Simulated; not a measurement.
The numbers below are computed, except where a source is named.
Problem. The mean radii <r> (bohr) of the occupied orbitals of an atom or ion are listed with their occupations. Level of theory: non-relativistic Kohn-Sham, PBE, spin-unpolarised, spherical densities, point nucleus (a radial shooting solver on a logarithmic mesh with Libxc functionals).

| orbital | occ. | <r> |
|---|---|---|
| 1s | 2 | 0.01542 |
| 2s | 2 | 0.06440 |
| 2p | 6 | 0.05426 |
| 3s | 2 | 0.1595 |
| 3p | 6 | 0.1510 |
| 3d | 10 | 0.1305 |
| 4s | 2 | 0.3356 |
| 4p | 6 | 0.3337 |
| 4d | 10 | 0.3272 |
| 4f | 14 | 0.3084 |
| 5s | 2 | 0.6571 |
| 5p | 6 | 0.6740 |
| 5d | 9 | 0.7118 |

Name the element and its charge.

Solution. Z = 98, californium, charge +21: Cf21+ in [Xe] 4f14 5d9. The 1s radius gives Z: for a bare nucleus <r> = 1.5/Z, 0.01531 bohr for Z = 98, and screening makes it slightly larger (0.01542 here). The occupations add up to 77, and the charge is Z minus that.

The calculation behind this took 0.17 s on one thread (processor not recorded).
